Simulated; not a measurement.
These are the eigenvalues of the occupied orbitals of an atom or ion with whole-number occupations (eV). Calculated with a radial shooting solver on a logarithmic mesh with Libxc functionals: Dirac Kohn-Sham, PBE, spin-unpolarised, spherical densities, finite nucleus; Fermi nuclear charge, rms radius of each element as measured or else 0.836 A^(1/3) + 0.57 fm.

| orbital | eigenvalue |
|---|---|
| 1s1/2 | -109712.1 |
| 2s1/2 | -20363.01 |
| 2p1/2 | -19641.03 |
| 2p3/2 | -16208.46 |
| 3s1/2 | -5138.347 |
| 3p1/2 | -4806.292 |
| 3p3/2 | -4020.140 |
| 3d3/2 | -3483.285 |
| 3d5/2 | -3321.922 |
| 4s1/2 | -1327.086 |
| 4p1/2 | -1177.740 |
| 4p3/2 | -975.1169 |
| 4d3/2 | -734.1943 |
| 4d5/2 | -696.7017 |
| 4f5/2 | -380.7323 |
| 4f7/2 | -371.1720 |
| 5s1/2 | -328.7076 |
| 5p1/2 | -271.7062 |
| 5p3/2 | -225.2017 |
| 5d3/2 | -141.3406 |
| 5d5/2 | -134.4580 |
| 6s1/2 | -90.6672 |
| 6p1/2 | -73.4355 |
| 6p3/2 | -64.5138 |

Which element is it, and in what charge state? The configuration may be excited. Open shells, if any, fill j = l - 1/2 first.

Answer. Z = 90, thorium, charge +5: Th5+ in [Hg] 6p5. The list shows which subshells hold electrons but not how many an open one holds; the 1s level, -4031.8 hartree, gives Z - s = 89.8 by -(Z - s)^2/2, which with screening and relativity narrows Z to a few neighbours, and the depths of the outer levels then fix element, charge and occupations together.

Time and hardware: the calculation behind this needed 0.24 s on one thread (processor not recorded).
